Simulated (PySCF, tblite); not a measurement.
Isomers of [C9H8]+ (charge +1 and doublet state). All values are computed: GFN2-xTB (tblite) harmonic vibrations without scaling, gas phase. Errors from tens to a few hundred cm⁻¹ against measured bands are possible. One conformer each. Open shells enter through the occupations alone, without spin polarisation, and single modes of such species can be off by tens of per cent.

Electronic energies: B3LYP/pcH-1 single points on the GFN2-xTB geometries (PySCF, gas phase).

```
                   SMILES  electronic energy, lowest = 0 (kJ/mol)
 C#C[C@H](C#C[C]=[CH+])CC                                   410.8
    [CH2+][CH]C#CC#CC1CC1                                   214.0
     [CH+]=[C]c1cccc(C)c1                                     0.0
C#C/C(=C\[C]=[CH+])C(=C)C                                   243.5
    [CH+]=[C]CC#C/C=C/C=C                                   235.2
```

Q: How do GFN2-xTB zero-point energies change the relative energies?

A: 
```json
{"SMILES": "[CH+]=[C]c1cccc(C)c1", "ZPE (kJ/mol)": "342.3", "of it from modes above 1550 cm⁻¹": "160.9", "electronic (kJ/mol)": "0.0", "with ZPE, lowest = 0 (kJ/mol)": "0.0", "lowest mode (cm⁻¹)": "91", "rings": "1"}
{"SMILES": "[CH2+][CH]C#CC#CC1CC1", "ZPE (kJ/mol)": "338.5", "of it from modes above 1550 cm⁻¹": "183.2", "electronic (kJ/mol)": "214.0", "with ZPE, lowest = 0 (kJ/mol)": "210.1", "lowest mode (cm⁻¹)": "48", "rings": "1"}
{"SMILES": "[CH+]=[C]CC#C/C=C/C=C", "ZPE (kJ/mol)": "331.9", "of it from modes above 1550 cm⁻¹": "182.6", "electronic (kJ/mol)": "235.2", "with ZPE, lowest = 0 (kJ/mol)": "224.8", "lowest mode (cm⁻¹)": "48", "rings": "0"}
{"SMILES": "C#C/C(=C\\[C]=[CH+])C(=C)C", "ZPE (kJ/mol)": "332.4", "of it from modes above 1550 cm⁻¹": "176.0", "electronic (kJ/mol)": "243.5", "with ZPE, lowest = 0 (kJ/mol)": "233.6", "lowest mode (cm⁻¹)": "36", "rings": "0"}
{"SMILES": "C#C[C@H](C#C[C]=[CH+])CC", "ZPE (kJ/mol)": "331.8", "of it from modes above 1550 cm⁻¹": "186.0", "electronic (kJ/mol)": "410.8", "with ZPE, lowest = 0 (kJ/mol)": "400.3", "lowest mode (cm⁻¹)": "57", "rings": "0"}
```

The zero-point energies span 10.5 kJ/mol, from `C#C[C@H](C#C[C]=[CH+])CC` to `[CH+]=[C]c1cccc(C)c1`. The order is unchanged.

Q: And how do the electronic energies of GFN2-xTB itself compare?

A: `[CH+]=[C]c1cccc(C)c1` 0.0; `[CH2+][CH]C#CC#CC1CC1` 193.0; `[CH+]=[C]CC#C/C=C/C=C` 234.1; `C#C/C(=C\[C]=[CH+])C(=C)C` 248.1; `C#C[C@H](C#C[C]=[CH+])CC` 335.7 kJ/mol, lowest = 0. Against the energies above, taken from the same isomer `[CH+]=[C]c1cccc(C)c1`, the largest difference is 75.1 kJ/mol.

Q: What do entropy and thermal enthalpy add at 298.15 K and 1 bar (rigid rotor, harmonic oscillator, one conformer each)?

A: 
```tsv
SMILES	point group	symmetry number	S (J/(mol K))	H − H(0) (kJ/mol)	ZPE + H − H(0) − TS (kJ/mol)
[CH+]=[C]c1cccc(C)c1	Cs	1	389.0	25.98	252.3
[CH2+][CH]C#CC#CC1CC1	Cs	1	421.2	28.98	241.8
[CH+]=[C]CC#C/C=C/C=C	Cs	1	429.5	30.12	234.0
C#C/C(=C\[C]=[CH+])C(=C)C	Cs	1	423.9	30.22	236.3
C#C[C@H](C#C[C]=[CH+])CC	C1	1	431.4	31.05	234.2
```

S holds R ln(2S + 1) for the spin.

Wall times with 17 atoms in the input: PySCF (5 runs), 93 s to 3.8 min each. They ran on one thread of various Arm Neoverse and Intel Xeon processors. The times give a sense of scale. The hosts were shared with other jobs, which can slow a run.
